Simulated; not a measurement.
Kohn–Sham single points on C₃H₇BS.

```yaml
crystal:
  periodic: [false, false, false]
  atoms:
    - {symbol: B, position_ang: [-0.854254, 1.285965, -0.250711]}
    - {symbol: C, position_ang: [-0.053337, 0.000362, 0.115170]}
    - {symbol: C, position_ang: [1.187196, -0.135906, 0.930290]}
    - {symbol: C, position_ang: [-0.618519, -1.130526, -0.631900]}
    - {symbol: S, position_ang: [0.064467, 0.158084, -1.735198]}
    - {symbol: H, position_ang: [-2.037938, 1.203004, -0.420142]}
    - {symbol: H, position_ang: [-0.323821, 2.348640, -0.091210]}
    - {symbol: H, position_ang: [0.897591, -0.374581, 1.959141]}
    - {symbol: H, position_ang: [1.841165, -0.933096, 0.568142]}
    - {symbol: H, position_ang: [1.741963, 0.802273, 0.953214]}
    - {symbol: H, position_ang: [-1.698171, -1.211049, -0.710342]}
    - {symbol: H, position_ang: [-0.069546, -2.068270, -0.652355]}
basis:
  gaussian: {orbitals: def2-TZVPP}
hamiltonian: {xc: hse06, dispersion: d4}
output: {orbitals: {seedname: orbitals}}
```

```sh
$ dft run in.yaml --threads 4 --pin off --events-out ev --progress --plain
```

It prints (some lines left out):

```
Functional definition: HSE06
1437 factors; their error is unknown
119 factors; integrals over basis functions are off by at most 3.7e-7 eV
mean field evaluation 1: about -14715.2359 eV, gradient 7.4e1 eV
mean field evaluation 2: about -14684.5995 eV, gradient 1.3e2 eV
mean field evaluation 4: about -14728.6392 eV, gradient 1.0e1 eV
mean field evaluation 8: about -14728.8937 eV, gradient 1.1e-1 eV
mean field evaluation 16: about -14728.8902 eV, gradient 1.7e-4 eV
mean field -14728.89016469 eV, -541.2767299521 hartree, gradient 4.1e-5 eV, S^2 0.000000; 0 other end points of the search recorded, 0 dependent functions left out
reference -14728.89020870 eV, -541.2767315694 hartree; 23, 23 occupied and 241, 241 virtual orbitals, 1437 factors
Total energy: -14729.10527657 eV, -541.2846351677 hartree
```

Hardware: 4 threads of a server CPU on a shared host. Wall time 3.6 s, peak host memory 0.69 GiB.

The same input with `hamiltonian: {xc: {name: B3LYP}, dispersion: d4}` and forces (abridged; 5.5 s):

```
Functional definition: B3LYP
mean field evaluation 16: about -14738.6796 eV, gradient 9.9e-4 eV
mean field -14738.67960483 eV, -541.6364852418 hartree, gradient 2.4e-5 eV, S^2 0.000000
Total energy: -14739.12810729 eV, -541.6529674030 hartree
Atom 0 force    -0.150648     0.233116     0.212722 eV/Å
Atom 1 force    -0.164993     0.063339     0.155715 eV/Å
Atom 2 force     0.136041    -0.002030     0.133211 eV/Å
Atom 3 force    -0.142849    -0.328792     0.125897 eV/Å
Atom 4 force     0.243678     0.087474    -0.667524 eV/Å
Atom 5 force     0.131117     0.039012     0.033198 eV/Å
Atom 6 force    -0.072767    -0.108590    -0.013908 eV/Å
Atom 7 force     0.030508     0.007554    -0.036286 eV/Å
Atom 8 force    -0.021329     0.040846     0.025826 eV/Å
Atom 9 force    -0.011575    -0.054715     0.005516 eV/Å
Atom 10 force     0.090244    -0.036291     0.016004 eV/Å
Atom 11 force    -0.067427     0.059075     0.009629 eV/Å
Dipole moment:     0.191481    -0.498068     0.132490 e Å
```

With the line `hamiltonian: {xc: {name: B2PLYP}}` (abridged; 6.5 s):

```
Functional definition: B2PLYP
mean field evaluation 16: about -14723.5228 eV, gradient 3.1e-4 eV
mean field -14723.52275767 eV, -541.0794813820 hartree, gradient 2.4e-6 eV, S^2 0.000000
9 core orbitals not correlated: weight in the atoms' cores, before any rotation towards them, 1.000 or more for the frozen orbitals, at most 0.000 for the correlated occupied ones
second order -26.62912824 eV of doubles, -0.00000000 eV of singles
Total energy: -14730.71279802 eV, -541.3437104916 hartree
```

The same input with `hamiltonian: {xc: {name: revPBE}, dispersion: d4}` (abridged; 2.6 s):

```
Functional definition: revPBE
mean field evaluation 16: about -14734.9383 eV, gradient 1.8e-4 eV
mean field -14734.93834142 eV, -541.4989963473 hartree, gradient 2.1e-5 eV, S^2 0.000000
Total energy: -14735.83616661 eV, -541.5319908145 hartree
```

With the line `hamiltonian: {xc: r2scan, dispersion: d4}` and forces (abridged; 6 s):

```
Functional definition: r2SCAN
mean field evaluation 16: about -14734.8344 eV, gradient 1.2e-2 eV
mean field -14734.83436643 eV, -541.4951753370 hartree, gradient 2.5e-5 eV, S^2 0.000000
Total energy: -14734.90109730 eV, -541.4976276511 hartree
Atom 0 force    -0.081920     0.130227     0.001402 eV/Å
Atom 1 force    -0.016494     0.078935     0.163381 eV/Å
Atom 2 force     0.094119    -0.014607     0.041415 eV/Å
Atom 3 force    -0.111366    -0.247035     0.029615 eV/Å
Atom 4 force     0.087359     0.093670    -0.247807 eV/Å
Atom 5 force     0.040949     0.003031     0.015472 eV/Å
Atom 6 force    -0.015044    -0.038332    -0.001983 eV/Å
Atom 7 force     0.003990     0.002496    -0.006186 eV/Å
Atom 8 force    -0.005574     0.003307     0.009291 eV/Å
Atom 9 force    -0.009173    -0.014336     0.003787 eV/Å
Atom 10 force     0.010670     0.001019    -0.001872 eV/Å
Atom 11 force     0.002484     0.001625    -0.006515 eV/Å
Dipole moment:     0.197369    -0.509466     0.140584 e Å
```

The same input with `hamiltonian: {xc: pbe0, dispersion: d4}` (abridged; 3.4 s):

```
Functional definition: PBE0
mean field evaluation 16: about -14729.3440 eV, gradient 1.2e-4 eV
mean field -14729.34401418 eV, -541.2934086130 hartree, gradient 4.4e-5 eV, S^2 0.000000
Total energy: -14729.57618616 eV, -541.3019407760 hartree
```

HSE06 is the plane-wave form, built on full-range PBE exchange.

B3LYP takes the VWN-RPA correlation (the form of Gaussian; ORCA's B3LYP/G).
